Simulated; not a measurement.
Reaction (ligand exchange at the Al–N bond): `C[NH][AlH][NH2]` + H–F → `C[NH][AlH][F]` + NH₃

Computed with an electronic-structure code on PBE0-D4/def2-TZVP structures; ΔE is electronic, products minus reactants. CCSD(T)/CBS is the MP2 limit (def2-TZVPP, def2-QZVPP) plus CCSD(T) − MP2 in def2-TZVPP, frozen cores. This one scheme is used for every species. DFT in def2-TZVPP. B3LYP here is the variant with VWN-RPA as its local correlation; programs differ in this. HSE06 is defined as in plane-wave codes. One conformer a species, not always the lowest.

| level | ΔE (kJ/mol) | difference from CCSD(T)/CBS |
| --- | --- | --- |
| LDA (SPW92) | -95.1 | 5.9 |
| revPBE-D4 | -97.5 | 3.5 |
| BLYP-D4 | -104.8 | -3.8 |
| r2SCAN-D4 | -104.9 | -3.9 |
| B97M-V | -108.9 | -7.9 |
| PBE0-D4 | -98.8 | 2.2 |
| B3LYP-D4 | -104.1 | -3.1 |
| r2SCANh-D4 | -104.0 | -3.0 |
| r2SCAN0-D4 | -102.9 | -1.9 |
| HSE06-D4 | -98.5 | 2.5 |
| BHLYP-D4 | -105.4 | -4.4 |
| CAM-B3LYP-D4 | -105.7 | -4.7 |
| ωB97X-V | -104.2 | -3.2 |
| ωB97M-V | -103.4 | -2.4 |
| B2PLYP | -107.4 | -6.4 |
| PBE-QIDH | -101.2 | -0.2 |
| PBE | -103.1 | -2.1 |
| revPBE | -105.3 | -4.3 |
| BLYP | -111.6 | -10.6 |
| r2SCAN | -105.9 | -4.9 |
| PBE0 | -101.8 | -0.8 |
| B3LYP | -109.4 | -8.4 |
| r2SCANh | -105.1 | -4.1 |
| r2SCAN0 | -104.0 | -3.0 |
| HSE06 | -101.4 | -0.4 |
| BHLYP | -109.7 | -8.7 |
| CAM-B3LYP | -108.7 | -7.7 |
| LC-ωPBE | -103.7 | -2.7 |
| HF/def2-SVP | -113.5 | -12.5 |
| MP2/def2-SVP | -110.0 | -9.0 |
| CCSD/def2-SVP | -110.9 | -9.9 |
| CCSD(T)/def2-SVP | -110.1 | -9.1 |
| HF/def2-TZVPP | -112.0 | -11.0 |
| MP2/def2-TZVPP | -101.1 | -0.1 |
| SCS-MP2/def2-TZVPP | -104.2 | -3.2 |
| CCSD(T)/def2-TZVPP | -101.7 | -0.7 |
| MP2/def2-QZVPP | -101.0 | 0.0 |
| HF/CBS(def2) | -113.4 | -12.4 |
| MP2/CBS(def2) | -100.3 | 0.7 |
| CCSD/CBS(def2) | -102.4 | -1.4 |
| CCSD(T)/CBS | -101.0 | 0 |

Largest T1 diagnostic among the species: 0.012.

In def2-TZVPP, CCSD(T) changes the Hartree–Fock value by +10.3 kJ/mol (the triples alone add +1.4 kJ/mol) and MP2 changes it by +10.9 kJ/mol. Leaving LDA and LC-ωPBE aside and taking each functional with its dispersion term where it has one, the values spread over 11.4 kJ/mol, from B97M-V to revPBE-D4. LDA lies +8.1 kJ/mol from PBE without D4.

CCSD(T)/CBS has its own doubt, a few kJ/mol and more with outer-core shells, so smaller differences from it don't rank the levels.

Wall-clock times of runs on species here (2 to 11 atoms): BLYP-D4/def2-TZVPP single point (4 runs), 0.15 to 3.1 s each; PBE-D4/def2-TZVPP single point (4 runs), 0.2 to 3.9 s each; B3LYP-D4/def2-TZVPP single point (4 runs), 0.25 to 6.5 s each; r2SCANh-D4/def2-TZVPP single point (4 runs), 0.45 to 7 s each; wB97M-V/def2-TZVPP single point (4 runs), 0.55 to 16 s each; PBE0-D4/def2-TZVP vibrational analysis (4 runs), 1.2 s to 3.1 min each. They ran on 2 threads of AMD EPYC 7R13 or Arm Neoverse V1 (where recorded). Some hosts were shared, so the times are rough. The program was a development build.
